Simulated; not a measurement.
Task: Coulomb parameter of the 6d shell of the dubnium ion Db3+ in the model configuration [Rn] 5f14 6d1 7p1, as a second difference U = [E(n + 0.5) + E(n - 0.5) - 2 E(n)] / (0.5)^2 with all orbitals relaxed. "Bare": the charge of the atom changes with n. "Screened": the 7p shell takes up the change at fixed total charge, which measures U(6d,6d) + U(7p,7p) - 2 U(6d,7p). Method: Dirac Kohn-Sham, PBE, spin-unpolarised, spherical densities, point nucleus; open shells are shared between the two j in proportion to 2j + 1; computed with a radial shooting solver on a logarithmic mesh with Libxc functionals. Estimate both.

Result: U(bare) = 10.424 eV, U(screened by 7p) = 1.068 eV.

Timing: 5 timed runs behind this took 0.19 s of wall time each, on one thread (processor not recorded).
